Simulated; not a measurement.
Th0.375+, configuration [Hg] 6p(up 3, down 2.625) 6d2 7s2 (fractional occupations, a model configuration).

Method: scalar-relativistic Kohn-Sham, PBEsol, spin-polarised, spherical densities, finite nucleus; open shells are filled with parallel spins first (spin-orbit coupling, left out, can overturn this in heavy ions); Fermi nuclear charge, rms radius 5.7848 fm; computed with a radial shooting solver on a logarithmic mesh with Libxc functionals.

Energy parts (eV):
total: -719104.38
kinetic: 837179.11
electron-nucleus: -1812465.52
Hartree: 268335.85
exchange-correlation: -12153.82

Orbitals (lengths in bohr, moments of r in powers of bohr; <r^-3> diverges for s and p1/2):
[
 {"orbital": "1s up", "occ.": "1", "eigenvalue (eV)": "-109878.1", "<r^4>": "2.204e-07", "<r^-3>": "-"},
 {"orbital": "1s down", "occ.": "1", "eigenvalue (eV)": "-109878.0", "<r^4>": "2.204e-07", "<r^-3>": "-"},
 {"orbital": "2s up", "occ.": "1", "eigenvalue (eV)": "-20381.25", "<r^4>": "0.00003050", "<r^-3>": "-"},
 {"orbital": "2s down", "occ.": "1", "eigenvalue (eV)": "-20381.22", "<r^4>": "0.00003050", "<r^-3>": "-"},
 {"orbital": "2p up", "occ.": "3", "eigenvalue (eV)": "-17071.93", "<r^4>": "0.00002715", "<r^-3>": "43260"},
 {"orbital": "2p down", "occ.": "3", "eigenvalue (eV)": "-17071.89", "<r^4>": "0.00002715", "<r^-3>": "43260"},
 {"orbital": "3s up", "occ.": "1", "eigenvalue (eV)": "-5111.133", "<r^4>": "0.001078", "<r^-3>": "-"},
 {"orbital": "3s down", "occ.": "1", "eigenvalue (eV)": "-5111.110", "<r^4>": "0.001078", "<r^-3>": "-"},
 {"orbital": "3p up", "occ.": "3", "eigenvalue (eV)": "-4186.580", "<r^4>": "0.001265", "<r^-3>": "10400"},
 {"orbital": "3p down", "occ.": "3", "eigenvalue (eV)": "-4186.555", "<r^4>": "0.001265", "<r^-3>": "10400"},
 {"orbital": "3d up", "occ.": "5", "eigenvalue (eV)": "-3353.712", "<r^4>": "0.0009745", "<r^-3>": "1179"},
 {"orbital": "3d down", "occ.": "5", "eigenvalue (eV)": "-3353.679", "<r^4>": "0.0009745", "<r^-3>": "1179"},
 {"orbital": "4s up", "occ.": "1", "eigenvalue (eV)": "-1287.307", "<r^4>": "0.02211", "<r^-3>": "-"},
 {"orbital": "4s down", "occ.": "1", "eigenvalue (eV)": "-1287.265", "<r^4>": "0.02211", "<r^-3>": "-"},
 {"orbital": "4p up", "occ.": "3", "eigenvalue (eV)": "-984.8036", "<r^4>": "0.03042", "<r^-3>": "2701"},
 {"orbital": "4p down", "occ.": "3", "eigenvalue (eV)": "-984.7619", "<r^4>": "0.03042", "<r^-3>": "2701"},
 {"orbital": "4d up", "occ.": "5", "eigenvalue (eV)": "-670.1082", "<r^4>": "0.03865", "<r^-3>": "277.6"},
 {"orbital": "4d down", "occ.": "5", "eigenvalue (eV)": "-670.0601", "<r^4>": "0.03864", "<r^-3>": "277.6"},
 {"orbital": "4f up", "occ.": "7", "eigenvalue (eV)": "-333.0991", "<r^4>": "0.04686", "<r^-3>": "61.17"},
 {"orbital": "4f down", "occ.": "7", "eigenvalue (eV)": "-333.0476", "<r^4>": "0.04684", "<r^-3>": "61.17"},
 {"orbital": "5s up", "occ.": "1", "eigenvalue (eV)": "-286.4675", "<r^4>": "0.4148", "<r^-3>": "-"},
 {"orbital": "5s down", "occ.": "1", "eigenvalue (eV)": "-286.3367", "<r^4>": "0.4148", "<r^-3>": "-"},
 {"orbital": "5p up", "occ.": "3", "eigenvalue (eV)": "-194.1262", "<r^4>": "0.6832", "<r^-3>": "619.7"},
 {"orbital": "5p down", "occ.": "3", "eigenvalue (eV)": "-194.0020", "<r^4>": "0.6827", "<r^-3>": "619.6"},
 {"orbital": "5d up", "occ.": "5", "eigenvalue (eV)": "-94.4776", "<r^4>": "1.456", "<r^-3>": "51.08"},
 {"orbital": "5d down", "occ.": "5", "eigenvalue (eV)": "-94.3344", "<r^4>": "1.446", "<r^-3>": "51.13"},
 {"orbital": "6s up", "occ.": "1", "eigenvalue (eV)": "-49.4571", "<r^4>": "9.824", "<r^-3>": "-"},
 {"orbital": "6s down", "occ.": "1", "eigenvalue (eV)": "-48.8185", "<r^4>": "9.595", "<r^-3>": "-"},
 {"orbital": "6p up", "occ.": "3", "eigenvalue (eV)": "-26.8965", "<r^4>": "22.76", "<r^-3>": "103.9"},
 {"orbital": "6p down", "occ.": "2.625", "eigenvalue (eV)": "-25.9228", "<r^4>": "22.28", "<r^-3>": "106.5"},
 {"orbital": "7s up", "occ.": "1", "eigenvalue (eV)": "-6.9320", "<r^4>": "389.6", "<r^-3>": "-"},
 {"orbital": "6d up", "occ.": "2", "eigenvalue (eV)": "-6.1318", "<r^4>": "166.2", "<r^-3>": "4.498"},
 {"orbital": "7s down", "occ.": "1", "eigenvalue (eV)": "-6.1181", "<r^4>": "455.7", "<r^-3>": "-"},
 {"orbital": "6d down", "occ.": "0", "eigenvalue (eV)": "-5.0125", "<r^4>": "203.2", "<r^-3>": "4.308"}
]

The highest occupied level is 7s down at -6.118 eV. Summed over all electrons, <r^2> = 101.1 bohr^2, which gives a Langevin (diamagnetic) susceptibility term of -80 x 10^-6 cm^3/mol. The electron density at the nucleus is 5.72e+06 e/bohr^3 (large components only).

Run on one thread of a shared host, so times are rough (Arm Neoverse N1): 0.41 s of CPU time, 0.41 s wall, 14 iterations on 2440 mesh points.
